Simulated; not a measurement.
Values are calculated unless marked as measured or tabulated.
Species: the astatine ion At20+. Configuration: [Kr] 4d10 4f14 5s2 5p3. Level of theory: scalar-relativistic Kohn-Sham, LB94 model potential, spin-polarised, spherical densities, finite nucleus; open shells are filled with parallel spins first (spin-orbit coupling, left out, can overturn this in heavy ions); Fermi nuclear charge, rms radius 5.5391 fm (a radial shooting solver on a logarithmic mesh with Libxc functionals).

Normalised radial functions P(r) = r R(r), r in bohr:

r         4d down  5p down
0.002541   0.0005   0.0188
0.003309   0.0009   0.0287
0.004309   0.0019   0.0435
0.00561    0.0038   0.0653
0.007306   0.0076   0.0965
0.009513   0.0150   0.1399
0.01239    0.0294   0.1969
0.01613    0.0563   0.2659
0.02117    0.1070   0.3406
0.02757    0.1922   0.3959
0.0359     0.3282   0.3994
0.04674    0.5244   0.3072
0.06086    0.7653   0.0896
0.07925    0.9838  -0.2249
0.1032     1.0458  -0.5048
0.1344     0.7843  -0.5365
0.175      0.1157  -0.1725
0.2278    -0.8026   0.4406
0.2967    -1.5582   0.8155
0.3863    -1.7606   0.5012
0.5071    -1.3607  -0.4333
0.6603    -0.7354  -1.2311
0.8597    -0.2629  -1.3068
1.119     -0.0564  -0.7839
1.458     -0.0063  -0.2630
1.898     -0.0003  -0.0442
2.472     0.0000  -0.0031

4d down: eigenvalue -955.28 eV, 1 radial node at r = 0.181 bohr, <r> = 0.403 bohr, 90 % of the charge inside 0.596 bohr. 5p down (empty): eigenvalue -538.49 eV, 3 radial nodes at r = 0.0660, 0.189, 0.452 bohr, <r> = 0.795 bohr, 90 % of the charge inside 1.12 bohr.

The calculation behind this took 0.24 s of wall time on one thread (processor not recorded).
